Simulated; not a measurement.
`N#[C][GeH2][SH]` + HCl → `[SH][GeH2][Cl]` + `C#N` at 400 K and 1 bar (ligand exchange at a Ge–C bond).

Program: an electronic-structure code. Geometries: PBE0-D4/def2-TZVP. ΔE: electronic, gas phase. CCSD(T)/CBS adds triple-zeta CCSD(T) − MP2 to the extrapolated MP2 energy (def2 sets, frozen cores). This one scheme is used for every species. For Ge outer-core shells are correlated without core-valence functions, which leaves a few kJ/mol of doubt a bond. Scalar relativity is left out up to krypton. One conformer a species, not always the lowest.

```json
{"species": "`N#[C][GeH2][SH]`", "CCSD(T)/CBS energy (Eh)": "-2568.44773", "H − E (kJ/mol)": "116.9", "S (J/(mol·K))": "362.9"}
{"species": "HCl", "CCSD(T)/CBS energy (Eh)": "-460.38127", "H − E (kJ/mol)": "29.6", "S (J/(mol·K))": "195.4"}
{"species": "`[SH][GeH2][Cl]`", "CCSD(T)/CBS energy (Eh)": "-2935.52817", "H − E (kJ/mol)": "95.3", "S (J/(mol·K))": "343.7"}
{"species": "`C#N`", "CCSD(T)/CBS energy (Eh)": "-93.32098", "H − E (kJ/mol)": "56.1", "S (J/(mol·K))": "211.9"}
```

H − E and S are ideal-gas, rigid-rotor, harmonic terms from PBE0-D4/def2-TZVP, for one conformer and one mirror image of each species. 1 Eh = 2625.50 kJ/mol, R = 8.31446 J/(mol·K).

Question: By hand: ΔE, ΔH, ΔS and ΔG.

Answer: ΔE = (-2935.52817) + (-93.32098) − (-2568.44773) − (-460.38127) = -0.02015 Eh = -52.9 kJ/mol. Δ(H − E) = 95.3 + 56.1 − 116.9 − 29.6 = 4.9, so ΔH = -48.0 kJ/mol. ΔS = 343.7 + 211.9 − 362.9 − 195.4 = -2.7 J/(mol·K). ΔG = -48.0 − 400 × (-2.7)/1000 = -46.9 kJ/mol.

Question: By hand: the equilibrium constant, and the temperature at which ΔG would vanish if ΔH and ΔS stayed fixed.

Answer: log₁₀ K = −ΔG/(RT ln 10) = 6.1. ΔG = 0 at ΔH/ΔS = 17778 K, far beyond where these terms or the molecules hold.

The number of gas molecules stays the same, so ΔS is small and ΔH decides. A doubt of 5 kJ/mol in ΔE shifts log₁₀ K by 0.7 here. Other conformers and mirror images would add mixing entropy, several J/(mol·K) or more a flexible species. These are equilibria of isolated gas molecules and say nothing of rates. Largest T1 diagnostic: 0.014 (customary marks: 0.02 for closed shells, 0.045 for open ones).

Wall times of runs on species here (2 to 7 atoms): PBE0-D4/def2-TZVP relaxation (4 runs), 0.65 to 17 s each; PBE0-D4/def2-TZVP vibrational analysis (4 runs), 1.5 to 61 s each. They ran on 2 threads of Intel Xeon 6975P-C (where recorded). Some hosts were shared, and the program was a development build.
